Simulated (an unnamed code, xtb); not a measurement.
One start, two levels: GeH(CH3)3, start shape: square planar, trans C/C, C/H.

```xyz
14

Ge    -0.0294     0.4095    -0.3759
H     -0.1137     1.5855    -1.4553
C     -1.9998     0.7670     0.1676
H     -2.6628     0.1566    -0.4456
H     -2.1395     0.5115     1.2180
H     -2.2335     1.8208     0.0162
C      0.0801    -1.1170     1.0253
H     -0.2182    -2.0578     0.5625
H      1.1030    -1.2015     1.3921
H     -0.5869    -0.8949     1.8582
C      1.9410     0.0520    -0.9193
H      2.6040     0.6624    -0.3062
H      2.1747    -1.0018    -0.7679
H      2.0808     0.3075    -1.9697
```
Charge 0, spin multiplicity 1.

With GFN2-xTB as run in xtb 6.7.1 the first stationary point (minimum) lies 57.9 kcal/mol below the start; the intended bonds are there, in a shape that is tetrahedral; point group C3v.

Question: What does PBE-D3(BJ)/def2-TZVP, restricted as run in the unnamed code give from the same start?

Answer: The same connectivity: the first stationary point (minimum) lies 85.4 kcal/mol below the start; the intended bonds are there, in a shape that is tetrahedral; point group C3v.
Bond lengths (Å): Ge1–H2 1.558, Ge1–C3 1.972, Ge1–C7 1.972, Ge1–C11 1.972, C3–H4 1.099, C3–H5 1.098, C3–H6 1.098, C7–H8 1.099, C7–H9 1.098, C7–H10 1.098, C11–H12 1.098, C11–H13 1.099, C11–H14 1.098; angles (°): H2–Ge1–C3 109.1, H2–Ge1–C7 109.1, H2–Ge1–C11 109.1, C3–Ge1–C7 109.9, C3–Ge1–C11 109.9, C7–Ge1–C11 109.9, Ge1–C3–H4 110.1, Ge1–C3–H5 110.6, Ge1–C3–H6 110.6, H4–C3–H5 108.5, H4–C3–H6 108.5, H5–C3–H6 108.5, Ge1–C7–H8 110.1, Ge1–C7–H9 110.6 (the first ones only).  Bonds are judged by distance (1.2 times the sum of covalent radii, 1.32 for bridging hydrogen, 1.5 where pieces are held stiffly; atoms across a flat four-ring of two O, N, S or halogen bridges, and doubly bridged s-block atoms, are not joined).
